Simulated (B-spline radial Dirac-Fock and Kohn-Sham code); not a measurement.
Method: ΔSCF Dirac-Fock with Breit, self-energy and vacuum polarisation, finite nucleus, configuration average. Computed with a radial atomic solver. The model has no electron correlation.

Question: An atom or ion in its tabulated ground configuration has these computed binding energies (the last is its least bound level). Which is it?

| level | binding energy (eV) |
| --- | --- |
| K | 14326.1 |
| L3 | 1679.3 |
| M2 | 225.0 |
| M5 | 92.18 |
| N1 | 30.99 |
| N2 | 13.68 |
| N3 | 13.01 |

Answer: Kr: Z = 36 with 36 electrons, [Ar] 3d10 4s2 4p6. The hydrogen-like estimate √(E/Ry) = 32.4 for the K level lies 3.6 below Z; the outermost level, at 13.01 eV, points to the charge.

Question: Identify the element and charge state from the binding energies below (tabulated ground configuration; the least bound level is included).

```csv
level,binding energy (eV)
L2,7798.2
M4,1340.7
M5,1312.6
N2,471.4
N3,441.7
N5,311.6
"N6,7",170.3
```

Answer: Eu¹⁰⁺: Z = 63 with 53 electrons, [Kr] 4d10 4f5 5s2.

Question: Identify the element and charge state from the binding energies below (tabulated ground configuration; the least bound level is included).

```
level  binding energy (eV)
   1s             116087.2
   3s               6041.9
   4s               1921.1
4f5/2                861.2
4f7/2                850.3
5p3/2                628.9
   5d                519.7
```

Answer: U²¹⁺: Z = 92 with 71 electrons, [Xe] 4f14 5d3. The hydrogen-like estimate √(E/Ry) = 92.4 for the K level lies 0.4 above Z (screening lowers it, relativity raises it); the outermost level, at 519.7 eV, points to the charge.
